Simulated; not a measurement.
Isolated molecules relaxed with PBE0-D4/def2-TZVP; ΔE leaves out vibrations. CBS: MP2 limit from def2 TZ/QZ plus the TZ coupled-cluster correction, frozen cores. This one scheme is used for every species. DFT in def2-TZVPP. B3LYP here is the variant with VWN-RPA as its local correlation; programs differ in this. Each species was taken in one conformer, which may not be the lowest.

Reaction (cleavage of the Si–Al bond): `C=[N][Al]([SiH3])[SiH3]` + `N[SiH](O)F` → `O[SiH](F)N[SiH3]` + `C=[N][AlH][SiH3]`

`C=[N][Al]([SiH3])[SiH3]`:

Cartesian coordinates in Å:
```
C -2.516 1.115 0.737
N -1.418 0.628 0.416
Al 0.127 -0.056 -0.037
Si 0.099 -1.573 -1.960
Si 2.039 0.626 1.333
H -2.886 2.062 0.318
H -3.187 0.628 1.461
H 0.656 -2.910 -1.601
H -1.276 -1.785 -2.493
H 0.939 -1.044 -3.074
H 1.664 1.636 2.364
H 3.122 1.217 0.494
H 2.636 -0.543 2.043
```

`N[SiH](O)F`:

Z-matrix (Å, degrees):
```
Si
O 1 1.629
F 1 1.596 2 112.6
N 1 1.699 2 110.7 3 116.3
H 1 1.474 2 104.5 3 -115.6
H 2 0.959 1 117.0 3 -71.5
H 4 1.007 1 120.5 2 -153.1
H 4 1.006 1 121.6 2 56.5
```

`O[SiH](F)N[SiH3]`:

```xyz
11

O     2.028    1.581   -0.040
Si    1.040    0.526    0.709
F    -0.122    1.274    1.510
N     0.197   -0.487   -0.373
Si   -1.498   -0.867   -0.399
H     1.673    2.095   -0.768
H     1.900   -0.162    1.685
H     0.754   -0.972   -1.061
H    -2.321    0.269   -0.890
H    -1.669   -2.016   -1.326
H    -1.981   -1.239    0.954
```

`C=[N][AlH][SiH3]`:

Cartesian coordinates in Å:
```
C -1.862 0.129 -1.705
N -0.867 -0.321 -1.113
Al 0.529 -0.919 -0.245
Si 1.294 0.450 1.632
H -2.891 -0.132 -1.414
H -1.779 0.817 -2.561
H 1.157 -2.279 -0.756
H 1.273 -0.317 2.911
H 2.699 0.912 1.433
H 0.446 1.661 1.819
```

```csv
level,ΔE (kcal/mol),difference from CCSD(T)/CBS
PBE-D4,-4.4,5.2
r2SCAN-D4,-7.9,1.7
PBE0-D4,-6.0,3.6
B3LYP-D4,-9.4,0.2
ωB97X-V,-9.7,-0.1
ωB97M-V,-10.9,-1.3
B2PLYP,-10.0,-0.4
PBE,-4.0,5.6
r2SCAN,-7.8,1.8
PBE0,-5.7,3.9
B3LYP,-8.7,0.9
HF/def2-TZVPP,-13.7,-4.1
MP2/def2-TZVPP,-11.3,-1.7
SCS-MP2/def2-TZVPP,-12.0,-2.4
CCSD/def2-TZVPP,-10.0,-0.4
CCSD(T)/def2-TZVPP,-9.4,0.2
HF/def2-QZVPP,-14.1,-4.5
MP2/def2-QZVPP,-11.6,-2.0
SCS-MP2/def2-QZVPP,-12.3,-2.7
HF/CBS(def2),-14.1,-4.5
MP2/CBS(def2),-11.5,-1.9
CCSD/CBS(def2),-10.2,-0.6
CCSD(T)/CBS,-9.6,0
```

Largest T1 diagnostic among the species: 0.016.

In def2-TZVPP, CCSD(T) changes the Hartree–Fock value by +4.3 kcal/mol (the triples alone add +0.6 kcal/mol) and MP2 changes it by +2.4 kcal/mol. From PBE to PBE0 (25 % exact exchange), in def2-TZVPP and without D4, ΔE moves by −1.7 kcal/mol.

CCSD(T)/CBS has its own doubt, a few kJ/mol and more with outer-core shells, so smaller differences from it don't rank the levels.

Wall times of runs on species here (8 to 13 atoms): PBE-D4/def2-TZVPP single point (4 runs), 2.6 to 3 s each on 2 to 4 threads; B3LYP-D4/def2-TZVPP single point (4 runs), 3.1 to 6.5 s each on 2 to 4 threads; wB97X-V/def2-TZVPP single point (4 runs), 5.5 to 10 s each on 2 to 4 threads; CCSD(T)/def2-QZVPP single point, 13 s on one NVIDIA H100 GPU, with 2 threads; CCSD(T)/def2-TZVPP single point (4 runs), 3.2 s to 3.4 min each on 2 to 4 threads, plus one NVIDIA H100 GPU for one of the runs; PBE0-D4/def2-TZVP relaxation (4 runs), 38 s to 7.6 min each on 2 to 4 threads. They ran on various AMD EPYC, Arm Neoverse and Intel Xeon processors. The hosts and some GPUs were shared, and the program was a development build.
